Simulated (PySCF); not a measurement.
**Structure elucidation problem**

An unknown has the formula C8H13PSi. Its calculated NMR data are:

¹H NMR (400 MHz, computed): δ 9.21 (m, 2H), 8.24 (m, 2H), 0.29 (s, 9H).

¹³C{¹H} NMR (computed): δ 163.8, 146.6, 142.9, -0.7.

- shielding tensors at PBE0/pcSseg-1 (GIAO)
- GFN2-xTB structure
- program: PySCF 2.14.0 with density-fitted response routines
- isolated molecule, non-relativistic Hamiltonian, one averaged value for each set of equivalent atoms, one conformer

δ = σ(ref) − σ, references computed at the same level: TMS for ¹H and ¹³C.

**Question.** Choose the structure that fits.
A. C[Si](C)(C)c1ccpcc1
B. C[Si](C)(C)c1cccpc1
C. C[Si](C)(C)c1ccccp1

**Answer.** A. 

4 carbon signals for 8 carbons: some carbons are equivalent by symmetry or fast rotation. Carbon types of the structure: 1 × C, 4 × CH, 3 × CH3, which accounts for all hydrogens. δC 163.8, 142.9: aromatic CH. δC 146.6: substituted aromatic carbon. δC -0.7: methyl carbon bonded to Si; an electropositive neighbour leaves it electron-rich and shielded. δH 9.21, 8.24: hydrogen on an aromatic CH; aromatic region. δH 0.29: hydrogen on a methyl carbon bonded to Si; an electropositive neighbour shields it, as in TMS itself.

The others: C[Si](C)(C)c1cccpc1 would give 6 carbon signals, not 4; C[Si](C)(C)c1ccccp1 would give 6 carbon signals, not 4.

Splittings by ³¹P in the carbon and heteronuclear signals aren't shown, as no couplings were computed. Shifts are as computed. Against solution values, carbons near 30 ppm lie about +3 ppm off and those near 130 ppm about +5 ppm. Of 1211 compounds with measured shifts, 218 miss one by over three times the rms of a fit or turn the order of signals round; such compounds aren't used in these exercises. Multiplicities follow the n + 1 count of equivalent neighbours, as no J values were calculated; m marks all less simple cases, F and P coupling included.

Timing: 3 timed runs behind this (PBE0/pcSseg-1 NMR shielding; inputs of 23 atoms) needed 63 s to 2.8 min of wall time each, on one thread of Arm Neoverse V2 (where recorded). Some hosts were shared with other jobs, which can slow a run.
